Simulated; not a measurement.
`CC[CH2][SbH2]` and `CCCCCl` differ in one atom or group.

PBE0-D4/def2-TZVP geometries, multiplicity 1. Each molecule was computed in one conformer, which needn't be the lowest.

Elements past krypton have def2 core potentials.

```tsv
property	`CC[CH2][SbH2]`
HOMO energy (B3LYP/def2-TZVPP) / eV	-6.72
size of the dipole moment (B3LYP/def2-TZVPP) / D	0.86
HOMO energy (PBE0/def2-TZVPP) / eV	-6.89
HOMO–LUMO gap (PBE0/def2-TZVPP) / eV	6.72
LUMO energy (PBE0/def2-TZVPP) / eV	-0.17
LUMO energy (ωB97M-V/def2-TZVPP) / eV	1.39
```

Problem. Give the same properties after the change, and the shifts. (An estimate is asked.)

Solution. Computed: 
| property | `CCCCCl` | shift |
| --- | --- | --- |
| HOMO energy (B3LYP/def2-TZVPP) / eV | -7.97 | -1.25 |
| size of the dipole moment (B3LYP/def2-TZVPP) / D | 1.97 | 1.11 |
| HOMO energy (PBE0/def2-TZVPP) / eV | -8.22 | -1.33 |
| HOMO–LUMO gap (PBE0/def2-TZVPP) / eV | 9.19 | 2.47 |
| LUMO energy (PBE0/def2-TZVPP) / eV | 0.97 | 1.14 |
| LUMO energy (ωB97M-V/def2-TZVPP) / eV | 2.60 | 1.21 |

With PBE0 the HOMO falls by 1.33 eV and the LUMO rises by 1.14 eV, so the gap widens by about 2.47 eV. PBE moves the HOMO by -0.93 eV and ωB97M-V by -1.56 eV. Dipoles are sizes alone; their direction can turn.

B3LYP here is the variant with VWN-RPA as its local correlation; programs differ in this.

Spin–orbit coupling is left out; it splits and shifts lone-pair levels of the heavy atoms by tenths of an eV.

Positive LUMOs are unbound, so they and the gaps depend on the basis.

Wall-clock times of runs on species here (13 to 14 atoms): PBE0-D4/def2-TZVPP single point (2 runs), 1.9 to 4 s each; B97M-V/def2-TZVPP single point, 4.7 s; wB97M-V/def2-TZVPP single point (2 runs), 6.5 to 15 s each; PBE0-D4/def2-TZVP relaxation (2 runs), 12 to 28 s each; PBE0-D4/def2-TZVP vibrational analysis, 2 min. They ran on 4 threads of Intel Xeon 6975P-C or Intel Xeon Platinum 8259CL. The hosts were shared, so the times are rough. The program was a development build.
